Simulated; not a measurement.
The gradient vanishes at this geometry of SiCH2 (point group C∞v).

```xyz
4

Si     0.0000     0.0000    -0.7009
C      0.0000     0.0000     0.8974
H      0.0000     0.0000    -2.1713
H      0.0000     0.0000     1.9749
```
Charge 0, spin multiplicity 1.

Q: A frequency calculation with PBE/def2-TZVP, restricted as run follows. What does it show?

A: Saddle of order 2, 459i, 459i cm⁻¹. Harmonic wavenumbers (cm⁻¹): 459i, 459i, 618, 618, 1236, 2299 (the lowest ones). The lowest imaginary mode moves mainly H3, H4. Stepping along it and relaxing lowers the energy by 6.61 kcal/mol: the network is kept, and the end is a trans-bent chain H–Si–C–H, SMILES C#[SiH] (that point against this one: C–Si 1.65 against 1.60 Å; sorted bond angles differing by up to 58°), and the point group is then Cs (minimum). Another start of this set ends 37.4 kcal/mol lower than the final point (C=[Si]; C2v).
